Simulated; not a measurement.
Reaction (ligand exchange at the In–C bond): `C[CH2][In]([NH2])[SH]` + CH₃OH → `C[O][In]([NH2])[SH]` + `CC`

Program: an electronic-structure code. Geometries: PBE0-D4/def2-TZVP. ΔE: electronic, gas phase. CCSD(T)/CBS adds triple-zeta CCSD(T) − MP2 to the extrapolated MP2 energy (def2 sets, frozen cores). This one scheme is used for every species. Functionals use def2-TZVPP. Elements past krypton have def2 core potentials. For In outer-core shells are correlated without core-valence functions, which leaves a few kJ/mol of doubt a bond. One conformer a species, not always the lowest.

| level | ΔE (kJ/mol) |
| --- | --- |
| ωB97X-V | -48.7 |
| ωB97M-V | -44.5 |
| B2PLYP | -50.9 |
| PBE0 | -42.9 |
| HF/def2-TZVPP | -55.3 |
| MP2/def2-TZVPP | -41.9 |
| MP2/CBS(def2) | -43.2 |
| CCSD/CBS(def2) | -45.2 |

(1) What does CCSD(T)/CBS give? (An estimate is asked.)

Largest T1 diagnostic among the species: 0.015.

## Answers

(1) The program gave: -45.6 kJ/mol. The listed levels differ from it by -3.1, 1.1, -5.3, 2.7, -9.7, 3.7, 2.4, 0.4 kJ/mol.

From PBE to PBE0 (25 % exact exchange), in def2-TZVPP and without D4, ΔE moves by +3.5 kJ/mol. In def2-TZVPP, CCSD(T) changes the Hartree–Fock value by +11.0 kJ/mol (the triples alone add −0.4 kJ/mol) and MP2 changes it by +13.4 kJ/mol.

CCSD(T)/CBS has its own doubt, a few kJ/mol and more with outer-core shells, so smaller differences from it don't rank the levels.

Wall times of runs on species here (6 to 13 atoms): PBE0-D4/def2-TZVPP single point (4 runs), 0.65 to 8.5 s each on 2 to 4 threads, plus one NVIDIA H100 GPU for one of the runs; PBE0-D4/def2-TZVP relaxation (4 runs), 2.7 s to 4 min each on 2 to 4 threads, plus one NVIDIA H100 GPU for one of the runs. The processor was AMD EPYC 7R13 (where recorded). Some hosts and some GPUs were shared, so the times are rough. The program was a development build.
